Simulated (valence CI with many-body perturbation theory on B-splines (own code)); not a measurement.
**Cm XXXII: E2, M1 decay**

Method: relativistic CI+MBPT: five valence electrons over a frozen Dirac-Fock core [Kr] 4d10 4f14, a basis of 11 s, 11 p, 10 d, 8 f, 5 g, 2 h functions for each j, with the one-electron correlation potential Σ1 (screened to all orders), the two-electron term Σ2, the three-electron term Σ3, Breit, model QED; selected single and double excitations, second order for the rest, scaled by the run's own slope (own B-spline code, finite nucleus).

No measured spectrum was set against this ion. As an estimate, large intervals hold to a few tenths of a per cent, small ones and those within an open d or f shell to about a per cent. Among the levels kept, up to 250 cm⁻¹ of a level comes from second order outside the variational space, and about a tenth of that is noise between levels of different J, which matters for small intervals. The list stops below the first excitations out of the core.

Lines 1 to 12 of 12 in falling wavelength, among levels below 197.78 eV, chosen from the decays that carry over 1 % of a level's rate. Wavelengths and rates use the calculated energies. Electric multipoles are in the length gauge, E1 and E2 with the static RPA response of the core. S is in atomic units (e²a₀⁴ for E2 and M2, e²a₀⁶ for E3), for M1 in squared Bohr magnetons. Weak lines are less certain than strong ones. Lines between different terms over intervals too small for the method are left out, as are lines whose strength nearly cancels. The highest levels of a list are the least certain.

Levels are named by their leading jj configuration (3d3/2^4 stands for four electrons in 3d with j = 3/2), which in mixed levels can hold well under half, so a name can repeat and another be missing.

| λ vac (nm) | Upper | Lower | Type | A (s⁻¹) | S (a.u.) |
| --- | --- | --- | --- | --- | --- |
| 14.08 | (5s^2 5p1/2 5p3/2^2) J=3/2 | (5s^2 5p1/2^2 5p3/2) J=3/2 | M1 | 6.36e+06 | 2.63e+00 |
| 14.08 | (5s^2 5p1/2 5p3/2^2) J=3/2 | (5s^2 5p1/2^2 5p3/2) J=3/2 | E2 | 2.60e+05 | 5.14e-02 |
| 13.97 | (5s^2 5p3/2^3) J=3/2 | (5s^2 5p1/2 5p3/2^2) J=1/2 | M1 | 1.60e+06 | 6.46e-01 |
| 13.97 | (5s^2 5p3/2^3) J=3/2 | (5s^2 5p1/2 5p3/2^2) J=1/2 | E2 | 3.37e+05 | 6.40e-02 |
| 13.54 | (5s^2 5p1/2 5p3/2^2) J=5/2 | (5s^2 5p1/2^2 5p3/2) J=3/2 | M1 | 1.10e+06 | 6.04e-01 |
| 13.54 | (5s^2 5p1/2 5p3/2^2) J=5/2 | (5s^2 5p1/2^2 5p3/2) J=3/2 | E2 | 1.02e+06 | 2.48e-01 |
| 13.29 | (5s^2 5p3/2^3) J=3/2 | (5s^2 5p1/2 5p3/2^2) J=5/2 | M1 | 1.83e+06 | 6.35e-01 |
| 13.29 | (5s^2 5p3/2^3) J=3/2 | (5s^2 5p1/2 5p3/2^2) J=5/2 | E2 | 1.78e+06 | 2.63e-01 |
| 12.89 | (5s^2 5p1/2 5p3/2^2) J=1/2 | (5s^2 5p1/2^2 5p3/2) J=3/2 | M1 | 3.76e+06 | 5.98e-01 |
| 12.89 | (5s^2 5p1/2 5p3/2^2) J=1/2 | (5s^2 5p1/2^2 5p3/2) J=3/2 | E2 | 9.00e+05 | 5.72e-02 |
| 12.80 | (5s^2 5p3/2^3) J=3/2 | (5s^2 5p1/2 5p3/2^2) J=3/2 | M1 | 7.56e+06 | 2.35e+00 |
| 12.80 | (5s^2 5p3/2^3) J=3/2 | (5s^2 5p1/2 5p3/2^2) J=3/2 | E2 | 3.81e+05 | 4.68e-02 |

The calculation behind this took 2.1 min of wall time on one thread of Arm Neoverse V2. The host was shared with other jobs, which can slow a run.
